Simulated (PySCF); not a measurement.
# Excitation energy of Ac⁺ by level of theory

Ac⁺ [Rn] 7s2 (1S) → Ac⁺ [Rn] 5f1 7s1, s spin flipped, as a difference of total energies. Calculation: PySCF 2.14, in cc-pVDZ-X2C (9s8p6d4f1g, 100 functions); scalar relativity by spin-free X2C-1e. Correlated levels: valence: [Xe] 4f14 5d10 frozen; valence and next inner shell: [Kr] 4d10 4f14 frozen. The calculations carry no spin-orbit coupling.

| method | excitation energy (eV) |
| --- | --- |
| UHF | 4.944 |
| LDA | 3.675 |
| PBE | 3.491 |
| PBE0 | 3.760 |
| r2SCAN | 3.238 |
| MP2 (valence) | 4.964 |
| SCS-MP2 (valence) | 4.998 |
| MP2 (valence and next inner shell) | 5.008 |
| SCS-MP2 (valence and next inner shell) | 5.046 |

Question: How much does correlation contribute at MP2 (valence and next inner shell)?

Answer: 5.008 − (4.944) = 0.064 eV, measured against UHF.

The upper determinant mixes two multiplicities, so it lies between the two terms.

The basis was made for the ground configuration and has no added diffuse functions, so the excitation energy can come out too high.
